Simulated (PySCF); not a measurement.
C2H7ClSi2, singlet, geometry from GFN2-xTB; M062X/6-31G, IEF-PCM(chloroform) in PySCF.

Here is a job for PySCF.
```python
from pyscf import gto, scf, dft, solvent

mol = gto.M(
    atom='''
Si   -3.185382   -0.047333    0.232633
C    -1.390197   -0.583431    0.429858
C    -0.326069    0.198984    0.255766
Si    1.466985   -0.336272    0.453962
Cl    2.552061    0.558948   -1.000537
H    -3.233865    1.373725   -0.111834
H    -3.884557   -0.285715    1.498422
H    -3.804355   -0.847922   -0.826958
H    -1.218667   -1.618427    0.705965
H    -0.499382    1.233909   -0.022553
H     1.604743   -1.782378    0.298353
H     2.006212    0.101840    1.741654
''',
    basis='6-31g',
    charge=0,
    spin=0,
    verbose=4,
)

mf = dft.RKS(mol)
mf.xc = 'm062x'
mf = mf.PCM()
mf.with_solvent.method = 'IEF-PCM'
mf.with_solvent.eps = 4.7113
mf.kernel()
```

Question: Write the output that PySCF gives for this input, abridged.

Answer: 
```
PySCF version 2.14.0

[INPUT] verbose = 4
[INPUT] num. atoms = 12
[INPUT] num. electrons = 64
[INPUT] charge = 0
[INPUT] spin (= nelec alpha-beta = 2S) = 0
[INPUT] symmetry False subgroup None
[INPUT] Mole.unit = angstrom
[INPUT] Symbol           X                Y                Z      unit          X                Y                Z       unit  Magmom
[...]
nuclear repulsion = 308.473440558491
number of shells = 45
number of NR pGTOs = 210
number of NR cGTOs = 71
basis = 6-31g
ecp = {}

******** <class 'pyscf.solvent._attach_solvent.PCMRKS'> ********
method = PCMRKS
initial guess = minao
damping factor = 0
level_shift factor = 0
DIIS = <class 'pyscf.scf.diis.CDIIS'>
diis_start_cycle = 1
diis_space = 8
diis_damp = 0
SCF conv_tol = 1e-09
SCF conv_tol_grad = None
SCF max_cycles = 50
direct_scf = True
direct_scf_tol = 1e-13
XC library pyscf.dft.libxc version 7.1.2
    S. Lehtola, C. Steigemann, M. J. T. Oliveira, and M. A. L. Marques,  SoftwareX 7, 1–5 (2018)
XC functionals = m062x
    Y. Zhao and D. G. Truhlar,  Theor. Chem. Acc. 120, 215 (2008)
    Y. Zhao and D. G. Truhlar,  Theor. Chem. Acc. 120, 215 (2008)
radial grids:
    Treutler-Ahlrichs [JCP 102, 346 (1995); DOI:10.1063/1.469408] (M4) radial grids

becke partition: Becke, JCP 88, 2547 (1988); DOI:10.1063/1.454033
pruning grids: <function nwchem_prune>
grids dens level: 3
symmetrized grids: False
atomic radii adjust function: <function treutler_atomic_radii_adjust>
small_rho_cutoff = 0
******** <class 'pyscf.solvent.pcm.PCM'> (In testing) ********

WARN: PCM is an experimental feature. It is still in testing.
Features and APIs may be changed in the future.

lebedev_order = 29 (302 grids per sphere)
eps = 4.7113
frozen = False
Set gradient conv threshold to 3.16228e-05
Initial guess from minao.
tot grids = 154136
PCM E_diel = -0.000303140623183776
Solvent Energy = -0.000303140623183776
init E= -1119.77830895388
[...]
PCM E_diel = -0.00579328877484933
Solvent Energy = -0.00579328877484933
cycle= 1 E= -1119.30907976021  delta_E= 0.469  |g|= 0.29  |ddm|= 3.01
[...]
PCM E_diel = -0.00283178880538403
Solvent Energy = -0.00283178880538403
cycle= 2 E= -1119.32974058143  delta_E= -0.0207  |g|= 0.198  |ddm|= 0.771
[...]
PCM E_diel = -0.00374295225416593
Solvent Energy = -0.00374295225416593
cycle= 3 E= -1119.34225563656  delta_E= -0.0125  |g|= 0.0265  |ddm|=  0.3
[...]
PCM E_diel = -0.00378141818490599
Solvent Energy = -0.00378141818490599
cycle= 4 E= -1119.34242717419  delta_E= -0.000172  |g|= 0.0136  |ddm|= 0.042
[...]
PCM E_diel = -0.00373260011012472
Solvent Energy = -0.00373260011012472
cycle= 5 E= -1119.34247698662  delta_E= -4.98e-05  |g|= 0.00408  |ddm|= 0.0166
[...]
PCM E_diel = -0.00373726677174596
Solvent Energy = -0.00373726677174596
cycle= 6 E= -1119.34248149682  delta_E= -4.51e-06  |g|= 0.000934  |ddm|= 0.00483
[...]
PCM E_diel = -0.0037398441075367
Solvent Energy = -0.0037398441075367
cycle= 7 E= -1119.34248174271  delta_E= -2.46e-07  |g|= 0.000194  |ddm|= 0.00134
[...]
PCM E_diel = -0.00373932324821707
Solvent Energy = -0.00373932324821707
cycle= 8 E= -1119.34248175541  delta_E= -1.27e-08  |g|= 1.27e-05  |ddm|= 0.000317
[...]
PCM E_diel = -0.00373937501038512
Solvent Energy = -0.00373937501038512
cycle= 9 E= -1119.34248175555  delta_E= -1.41e-10  |g|= 3.34e-06  |ddm|= 5.33e-05
[...]
PCM E_diel = -0.00373936862512228
Solvent Energy = -0.00373936862512228
Extra cycle  E= -1119.34248175555  delta_E= -4.32e-12  |g|= 1.58e-06  |ddm|= 1.11e-05
converged SCF energy = -1119.34248175555
```
